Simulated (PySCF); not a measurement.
C$_{3}$H$_{9}$O$_{3}$Si, charge -1, singlet, geometry from GFN2-xTB (a state made from the parent by changing its charge) (in this run its highest filled SCF level lies above zero, so its values depend strongly on the basis, on diffuse functions most of all). Base run: M062X/STO-3G (PySCF).

Here is a job for PySCF.
```python
from pyscf import gto, scf, dft

mol = gto.Mole()
mol.atom = '''
    C     2.318989   -0.901373    0.320610
    O     1.516937    0.209206    0.446222
    Si    0.010652    0.189268   -0.300094
    C    -0.405600    2.056615   -0.220097
    O    -0.106681   -0.515200   -1.665919
    O    -0.941042   -0.496980    0.933855
    C    -2.264978   -0.737518    0.655207
    H     1.986357   -1.713833    0.981766
    H     2.303831   -1.282549   -0.706465
    H     3.349884   -0.632931    0.588272
    H    -1.463039    2.194867   -0.437918
    H     0.153018    2.614445   -0.965505
    H    -0.204195    2.499731    0.750552
    H    -2.695153   -1.361397    1.449763
    H    -2.841090    0.199406    0.599973
    H    -2.382929   -1.250039   -0.306708
'''
mol.basis = 'sto-3g'
mol.charge = -1
mol.spin = 0
mol.verbose = 5
mol.build()

mf = dft.RKS(mol)
mf.xc = 'm062x'
mf.kernel()
```

The base run was repeated with changes; each row names its change, and settings that it needs were set with it.

| change | E (Eh) | HOMO (eV) | HOMO-LUMO gap (eV) | core-seconds (rough) | outcome |
|---|---|---|---|---|---|
| base | -626.87970 | 3.47 | 11.91 | 9 | converged |
| functional = o3lyp | -626.85374 | 5.85 | 7.58 | 7 | converged |
| functional = b97m_v | - | - | - | - | cut at the time limit |
| functional = tpssh | -626.96574 | 5.91 | 7.58 | 10 | converged |
| functional = pw6b95 | -627.55170 | 4.80 | 9.28 | 9 | converged |
| functional = wb97x_v | - | - | - | - | cut at the time limit |
| functional = bhandhlyp | -626.72272 | 3.55 | 12.12 | 6 | converged |
| functional = scan | -626.80392 | 6.32 | 6.90 | 10 | converged |
| functional = wb97m_v | - | - | - | - | cut at the time limit |
| functional = lc_wpbe | -626.56117 | 2.41 | 14.38 | 10 | converged |
| functional = camb3lyp | -626.68011 | 3.74 | 11.75 | 10 | converged |
| functional = m06l | -626.80839 | 6.41 | 6.79 | 9 | converged |
| functional = hse06 | -626.46233 | 5.49 | 8.28 | 20 | converged |

Absolute energies of different levels of theory aren't comparable as measures of quality.
